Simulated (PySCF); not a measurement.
$^{17}$O chemical shifts

PySCF 2.14.0 with density-fitted response routines calculation with σ from GIAO-PBE0/pcSseg-1 and geometry: GFN2-xTB; rapidly exchanging positions averaged, one conformer, non-relativistic Hamiltonian, no solvent.

Shieldings were converted by a linear fit to measured shifts: $^{17}$O: δ = 266.70 − 0.911σ (rms 10.7 ppm, 155 shifts, 12.2 ppm with the 3 outliers that the fit left out vs liquid water, solution or neat liquid). A few per cent of atoms miss by over 2 rms, more outside the fitted compound classes.

Task: Give the $^{17}$O shifts of `C=C[P@H](=O)CC`, `COS(=O)(=O)C(F)(F)F`, `C=C[C@@](C)(COC)C(=O)Cl`.

Result: 
| compound | environment | δ (ppm) |
| --- | --- | --- |
| C=C[P@H](=O)CC | P=O oxygen | 13.4 |
| [CH3:1][O:2][S:3](=[O:4])(=[O:5])[C:6]([F:7])([F:8])[F:9] | O4/5: S=O oxygen (×2) | 151.0 |
| [CH3:1][O:2][S:3](=[O:4])(=[O:5])[C:6]([F:7])([F:8])[F:9] | O2: oxygen bonded to C, S | 107.1 |
| [CH2:1]=[CH:2][C@@:3]([CH3:4])([CH2:5][O:6][CH3:7])[C:8](=[O:9])[Cl:10] | O9: carbonyl oxygen | 495.2 |
| [CH2:1]=[CH:2][C@@:3]([CH3:4])([CH2:5][O:6][CH3:7])[C:8](=[O:9])[Cl:10] | O6: ether oxygen | -18.8 |

Task: Match the shifts 630.7, 374.7, 343.7, 94.2, -3.1 ppm to `C=C(C(=O)F)C(F)(F)F`, `C=C/C=C/CC(=O)N(C)C`, `O=P1(C(F)(F)F)CCC1`, `C[C@@H]1C[P@]1(C)=O`, `CC(=O)P(C)C`.

Result: 630.7: CC(=O)P(C)C (carbonyl oxygen); 374.7: C=C(C(=O)F)C(F)(F)F (carbonyl oxygen); 343.7: C=C/C=C/CC(=O)N(C)C (amide-type carbonyl oxygen); 94.2: O=P1(C(F)(F)F)CCC1 (P=O oxygen); -3.1: C[C@@H]1C[P@]1(C)=O (P=O oxygen).

Time and hardware: 8 timed runs behind this (PBE0/pcSseg-1 NMR shielding; inputs of 11 to 23 atoms) took 14 s to 2.7 min of wall time each (median 46 s), on one thread of various Arm Neoverse and Intel Xeon processors (where recorded). Some hosts were shared with other jobs.
